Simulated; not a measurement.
Gas-phase electronic energies from the program, PBE0-D4/def2-TZVP geometries. CCSD(T)/CBS adds triple-zeta CCSD(T) − MP2 to the extrapolated MP2 energy (def2 sets, frozen cores). DFT in def2-TZVPP. Scalar relativity is left out up to krypton. One conformer a species, not always the lowest.

`[CH3][Zn][CH](F)S` + `F[Si](F)(F)S` → `[CH3][Zn][S][Si](F)(F)F` + `FCS`  (ligand exchange at a Zn–C bond)

| species | r2SCAN energy (Eh) |
| --- | --- |
| `[CH3][Zn][CH](F)S` | -2356.58818 |
| `F[Si](F)(F)S` | -988.05019 |
| `[CH3][Zn][S][Si](F)(F)F` | -2806.78181 |
| `FCS` | -537.91336 |

(1) Work out ΔE.

Largest T1 diagnostic among the species: 0.014.

Results:

(1) ΔE = (-2806.78181) + (-537.91336) − (-2356.58818) − (-988.05019) = -0.05680 Eh = -35.6 kcal/mol. CCSD(T)/CBS gives -36.4 kcal/mol.

From r2SCAN to r2SCAN0 (25 % exact exchange), in def2-TZVPP and without D4, ΔE moves by −1.9 kcal/mol. In def2-TZVPP, CCSD(T) changes the Hartree–Fock value by +6.0 kcal/mol (the triples alone add +0.6 kcal/mol) and MP2 by +5.4 kcal/mol. Leaving LDA and LC-ωPBE aside and taking each functional with its dispersion term where it has one, the values, not all of them listed here, spread over 5.7 kcal/mol, from BHLYP-D4 to BLYP-D4.

Wall-clock times of runs on species here: PBE0-D4/def2-TZVP vibrational analysis (4 runs), 38 s to 2.4 min each. They ran on 2 to 4 threads of various AMD EPYC, Arm Neoverse and Intel Xeon processors (where recorded), plus one NVIDIA H100 GPU for one of the runs. Some shared hosts and GPUs; development build.
